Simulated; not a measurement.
Reaction (formal exchange of groups at a C–C bond): `BCCB` + `C=C=NC` → `BCC=C=NC` + `BC`

Calculated with an electronic-structure code (gas phase, PBE0-D4/def2-TZVP geometries, no zero-point term in ΔE). CCSD(T)/CBS is the MP2 limit (def2-TZVPP, def2-QZVPP) plus CCSD(T) − MP2 in def2-TZVPP, frozen cores. This one scheme is used for every species. Functionals use def2-TZVPP. B3LYP here is the variant with VWN-RPA as its local correlation; programs differ in this. Each species was taken in one conformer, which may not be the lowest.

| level | ΔE (kJ/mol) |
| --- | --- |
| PBE0-D4 | 14.6 |
| B3LYP-D4 | -6.5 |
| ωB97X-V | 0.5 |
| B2PLYP | -2.8 |
| PBE | 18.7 |
| CCSD/def2-TZVPP | -4.0 |
| CCSD(T)/def2-TZVPP | 4.9 |
| CCSD/CBS(def2) | -3.5 |

Problem. What does CCSD(T)/CBS give? (Best estimate.)

Solution. Computed: +5.4 kJ/mol. The listed levels differ from it by 9.2, -11.9, -4.9, -8.2, 13.3, -9.4, -0.5, -8.9 kJ/mol.

Largest T1 diagnostic among the species: 0.014.

In def2-TZVPP, CCSD(T) changes the Hartree–Fock value by +54.0 kJ/mol (the triples alone add +8.9 kJ/mol) and MP2 changes it by +63.9 kJ/mol. From PBE to PBE0 (25 % exact exchange), in def2-TZVPP and without D4, ΔE moves by −5.6 kJ/mol. The D4 term adds +3.8 kJ/mol with B3LYP and +1.5 kJ/mol with PBE0; it sums over pairs of atoms, weighted by their polarisabilities, and B3LYP, whose exchange is more repulsive, gets the larger term.

CCSD(T)/CBS has its own doubt, a few kJ/mol and more with outer-core shells, so smaller differences from it don't rank the levels.

Wall times of runs on species here (7 to 14 atoms): PBE0-D4/def2-TZVPP single point (4 runs), 1.3 to 3.6 s each on 2 to 4 threads; CCSD(T)/def2-QZVPP single point, 6.5 s on one NVIDIA H100 GPU, with 2 threads; PBE0-D4/def2-TZVP relaxation (4 runs), 12 to 70 s each on 2 to 4 threads; CCSD(T)/def2-TZVPP single point (4 runs), 7 s to 15 min each on 2 to 4 threads. They ran on Arm Neoverse V1 or Arm Neoverse V2 (where recorded). Some hosts and some GPUs were shared, and the program was a development build.
